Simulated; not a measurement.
Reactions of CCl3HfNO, SMILES `O=C=[N][Hf]([Cl])([Cl])[Cl]`.

Gas-phase electronic energies from the program, PBE0-D4/def2-TZVP geometries. CBS: MP2 limit from def2 TZ/QZ plus the TZ coupled-cluster correction, frozen cores. This one scheme is used for every species. Functionals use def2-TZVPP. Elements past krypton have def2 core potentials. For Ga, Ge, Hf, I, Se outer-core shells are correlated without core-valence functions, which leaves a few kJ/mol of doubt a bond. Scalar relativity is left out up to krypton. Each species was taken in one conformer, which may not be the lowest.

```tsv
reaction	r2SCAN-D4 (kcal/mol)
`O=C=[N][Hf]([Cl])([Cl])[Cl]` + `[CH3][AlH][Cl]` → `[CH3][Hf]([Cl])([Cl])[Cl]` + `O=C=[N][AlH][Cl]`	7.3
`O=C=[N][Hf]([Cl])([Cl])[Cl]` + ethylmethylamine → `CC[N](C)[Hf]([Cl])([Cl])[Cl]` + `N=C=O`	12.0
`O=C=[N][Hf]([Cl])([Cl])[Cl]` + CH₃OH → `C[O][Hf]([Cl])([Cl])[Cl]` + `N=C=O`	-5.8
`O=C=[N][Hf]([Cl])([Cl])[Cl]` + HI → `[Cl][Hf]([Cl])([Cl])[I]` + `N=C=O`	-2.9
`O=C=[N][Hf]([Cl])([Cl])[Cl]` + `[F][Ge]([F])([F])[c]1ccccc1` → `[Cl][Hf]([Cl])([Cl])[c]1ccccc1` + `O=C=[N][Ge]([F])([F])[F]`	33.9
`O=C=[N][Hf]([Cl])([Cl])[Cl]` + `OCC(F)(F)F` → `FC(F)(F)C[O][Hf]([Cl])([Cl])[Cl]` + `N=C=O`	-2.9
`O=C=[N][Hf]([Cl])([Cl])[Cl]` + H₂Se → `[Cl][Hf]([Cl])([Cl])[SeH]` + `N=C=O`	8.8
`O=C=[N][Hf]([Cl])([Cl])[Cl]` + `[SH][GaH][Cl]` → `[SH][Hf]([Cl])([Cl])[Cl]` + `O=C=[N][GaH][Cl]`	13.8
`O=C=[N][Hf]([Cl])([Cl])[Cl]` + `C[SeH]` → `C[Se][Hf]([Cl])([Cl])[Cl]` + `N=C=O`	8.7
```

Task: Give the CCSD(T)/CBS values in the same order. (Estimate.)

Result: Computed: 6.7, 11.4, -5.1, -3.4, 33.0, -2.5, 8.5, 13.0, 8.1 kcal/mol.

Largest T1 diagnostic: 0.018, for `N=C=O`.

Wall-clock times of runs on species here (2 to 16 atoms): PBE0-D4/def2-TZVPP single point (23 runs), 0.35 to 67 s each on 2 to 5 threads, plus one NVIDIA H100 GPU for 4 of the runs; PBE0-D4/def2-TZVP vibrational analysis (20 runs), 3.6 s to 4.5 min each on 2 to 4 threads, plus one NVIDIA H100 GPU for 3 of the runs. They ran on various AMD EPYC, Arm Neoverse and Intel Xeon processors (where recorded). Some hosts and some GPUs were shared, and the program was a development build.
